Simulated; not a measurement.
C₃H₉F₃GaP (relaxed from a model of Ga(PF3)Me3, whose bonding it doesn't keep). Total charge 0; singlet. Geometry PBE-D4/def2-SVP, basis def2-TZVP.

```tsv
atom	x (Å)	y (Å)	z (Å)
Ga1	0.501	0.549	0.169
P2	-1.467	-2.316	-0.857
F3	-1.113	-0.762	-1.277
F4	-2.124	-1.978	0.581
F5	-2.838	-2.416	-1.702
C6	1.227	-1.169	0.890
H7	2.071	-0.934	1.575
H8	1.639	-1.829	0.099
H9	0.485	-1.739	1.487
C10	-0.951	1.457	1.177
H11	-0.564	1.827	2.150
H12	-1.766	0.740	1.403
H13	-1.377	2.321	0.629
C14	1.424	1.420	-1.359
H15	0.715	1.998	-1.987
H16	1.957	0.690	-2.000
H17	2.179	2.140	-0.975
```

| run | HOMO (eV) | LUMO (eV) |
| --- | --- | --- |
| A | -9.53 | 0.92 |
| B | -6.09 | -2.08 |
| C | -9.65 | 1.09 |
| D | -10.18 | 2.44 |
| E | -6.35 | -1.87 |
| F | -7.31 | -1.15 |

In the singlet geometry the species has come apart into loosely held pieces.

Problem. The runs used HF, PBE, PBE0, r2SCAN, ωB97M-V, ωB97X-V. Estimate which is which.

Solution. A ωB97M-V (range-separated); B PBE (0 % exact exchange); C ωB97X-V (range-separated); D HF (100 % exact exchange); E r2SCAN (0 % exact exchange); F PBE0 (25 % exact exchange). Exact exchange lowers occupied and raises empty levels; among semilocal functionals meta-GGAs tend to open the gap a little, and such runs are hard to tell apart. The gap grows from 4.01 eV (PBE) to 12.62 eV (HF).

Cost: 6 timed runs behind this (inputs of 17 atoms) needed 12 to 44 s of wall time each (median 20 s), on 4 threads of Intel Xeon at 2.5 GHz. Of these: PBE-D4/def2-TZVP single point, 12 s; wB97X-V/def2-TZVP single point, 39 s; wB97M-V/def2-TZVP single point, 44 s. Each time covers all that its run computed. The hosts were shared, and the program was a development build.
